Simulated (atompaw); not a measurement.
**PBEsol PAW (atompaw) dataset for cobalt, scalar-relativistic all-electron reference.**

cobalt, PAW, made with atompaw 4.2.0.5 (PBEsol, scalar-relativistic). Core [Ne], reference 3s2 3p6 3d7 4s2 4p0. Waves: 3s (bound): rc 0.85 bohr; 4s (bound): rc 1.75 bohr; 3p (bound): rc 1.35 bohr; 4p (bound, empty): rc 1.55 bohr; 3d (bound): rc 1.75 bohr; 3d channel at 0.4 Ry: rc 1.75 bohr. Local part: vpsmatchnc scheme with l = 3 at -0.5 Ry, radius 1.45 bohr. Core correction: smooth core density matched at 1.70 bohr. Augmentation charge: besselshape compensation charge, radius 1.70 bohr; PAW radius 1.75 bohr; waves and projectors: custom rrkj gramschmidtortho.

**Question.** Is a potential produced?

**Answer.** No. atompaw 4.2.0.5 stopped with "atompaw: The overlap operator has at least one negative eigenvalue!": the overlap operator built from these waves and projectors is not positive definite.

Time and hardware: the atompaw run behind this lasted 6.7 s of wall time on one thread (processor not recorded).
